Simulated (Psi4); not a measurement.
The aim was a calculation of Br2Zn (SMILES [Br][Zn][Br]), singlet, at a GFN2-xTB geometry (such geometries of metal compounds can be far from the true shape) with HF/pcseg-1 (Psi4).

Psi4 was given this input:
```
memory 2 GB

molecule {
0 1
Zn   -0.00812161   -0.01195013   -0.01326557
Br   -0.24664341    1.76351145   -1.42520509
Bn    0.25360479   -1.75326848    1.43657557
}

set basis pcseg-1

energy('scf')
print_variables()
```

What the program printed (banner, timings and long lists left out):

```
Traceback (most recent call last):
  File "psi4", line 375, in <module>
  File "<string>", line 15, in <module>
  File "site-packages/psi4/driver/molutil.py", line 285, in geometry
  File "site-packages/qcelemental/molparse/from_string.py", line 277, in from_string
  File "site-packages/qcelemental/molparse/from_arrays.py", line 97, in from_input_arrays
  File "site-packages/qcelemental/molparse/from_arrays.py", line 356, in from_arrays
  File "site-packages/qcelemental/molparse/from_arrays.py", line 678, in validate_and_fill_nuclei
  File "site-packages/qcelemental/molparse/nucleus.py", line 301, in reconcile_nucleus
  File "site-packages/qcelemental/molparse/nucleus.py", line 167, in offer_element_symbol
  File "site-packages/qcelemental/periodic_table.py", line 185, in to_Z
  File "site-packages/qcelemental/periodic_table.py", line 93, in _resolve_atom_to_key
  File "site-packages/qcelemental/periodic_table.py", line 84, in resolve_eliso

qcelemental.exceptions.NotAnElementError: Bn

Printing out the relevant lines from the Psithon --> Python processed input file:
    from psi4.driver.wrapper_database import database, db, DB_RGT, DB_RXN
    from psi4.driver.wrapper_autofrag import auto_fragments
    psi4_io = core.IOManager.shared_object()
    core.set_memory_bytes(2000000000)

--> geometry("""
    0 1
    Zn   -0.00812161   -0.01195013   -0.01326557
    Br   -0.24664341    1.76351145   -1.42520509
    Bn    0.25360479   -1.75326848    1.43657557
    """)

!--------------------------------!
!                                !
!  Bn                            !
!                                !
!--------------------------------!
```

Problem. Diagnose this run.

Solution. The element symbol of atom 3 was typed as Bn. The program stops before any SCF cycle: `qcelemental.exceptions.NotAnElementError: Bn`. Mend: type Br.
```diff
-Bn    0.25360479   -1.75326848    1.43657557
+  Br    0.25360479   -1.75326848    1.43657557
 }
```
The mended run converges to -6921.87715 Eh.
